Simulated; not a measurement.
A made-up structure of CH₅BSi₂, singlet:

```csv
atom,x (Å),y (Å),z (Å)
Si1,1.2731,1.0982,0.5614
C2,0.2273,0.2619,-0.0567
B3,0.8245,1.3900,-1.2566
Si4,-0.9076,-1.1156,0.3942
H5,0.4733,1.4796,-2.3480
H6,2.0486,1.4323,1.7030
H7,-2.3182,-0.6926,0.1811
H8,-0.6405,-2.2904,-0.4790
H9,-0.7481,-1.5345,1.8125
```

It is relaxed with PBE-D4/def2-SVP and then PBE0-D4/def2-TZVP. Atoms count as bonded within 1.22 times the sum of their covalent radii (H–H: 0.88 Å). The end point is not checked to be a true minimum.

**Question.** Does its bonding change? (A judgement: the text doesn't fix the answer.)

**Answer.** By the calculation: No: no bond forms or breaks.

Where it ends: The first stage lowers the energy by 2.63 eV in 9 steps. It ends as CH₅BSi₂ ([SiH3][C]1[BH][SiH]1):
| atom | x (Å) | y (Å) | z (Å) |
| --- | --- | --- | --- |
| Si1 | 1.5033 | 1.3719 | 0.4784 |
| C2 | 0.2436 | 0.2658 | -0.0241 |
| B3 | 0.6028 | 1.1244 | -1.1704 |
| Si4 | -0.9209 | -1.1111 | 0.3507 |
| H5 | 0.4387 | 1.4304 | -2.3033 |
| H6 | 2.1238 | 1.4514 | 1.8305 |
| H7 | -2.3246 | -0.6746 | 0.1195 |
| H8 | -0.6407 | -2.2745 | -0.5338 |
| H9 | -0.7938 | -1.5549 | 1.7643 |

Labels in which every atom is bracketed show which atoms are joined, not bond orders.

For scale, one of the runs: PBE0-D4/def2-TZVP relaxation, 166 basis functions, launched by `dft run in.yaml --threads 2 --pin off --events-out ev --progress --plain --max-ram 4352MiB`. The run took about 37 s on 2 CPU threads of an Arm Neoverse V1 (shared host).
